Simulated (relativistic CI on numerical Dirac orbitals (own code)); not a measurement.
**Cm⁴⁺: 5f valence photoemission**

Computed with this model: Dirac-Coulomb-Breit CI, separate exchange-only KLI orbitals for each configuration, model QED (radiative potential, 1s self-energy scaled to tabulated hydrogen-like ionisation energies), valence Slater integrals scaled by 0.8, multiplet model of photoemission in the sudden approximation; configurations [Rn] 5f6 → [Rn] 5f5; 80 K; Lorentzian 0.2 eV and Gaussian 0.3 eV FWHM. Energies are those of the free ion, without screening or charge transfer. The energies are binding energies and can lie tens of eV above those of solids. S is read from ⟨S²⟩ = S(S + 1).

Computed curve for free ion, scaled to 100 at the maximum (points under 2 are left out and the grid is thinned):

```
Energy (eV)  Intensity
       51.5        2.5
       51.6        3.1
       51.7        4.1
       51.8        5.7
       51.9        8.6
       52.0       14.7
       52.1       28.1
       52.2       53.3
       52.3       84.5
       52.4      100.0
       52.5       85.2
       52.6       54.9
       52.7       31.4
       52.8       21.3
       52.9       20.2
       53.0       21.5
       53.1       20.4
       53.2       17.4
       53.3       16.9
       53.4       21.8
       53.5       28.9
       53.6       30.9
       53.7       24.7
       53.8       15.5
       53.9        9.2
       54.0        6.5
       54.1        5.4
       54.2        4.5
       54.3        3.4
       54.4        2.4
       55.1        2.3
       55.2        3.9
       55.3        5.9
       55.4        7.1
       55.5        6.2
       55.6        4.2
       55.7        2.4
       56.5        2.5
       56.6        3.0
       56.7        2.8
```

The ground state has S = 2.31, and the centroid lies at 52.95 eV.
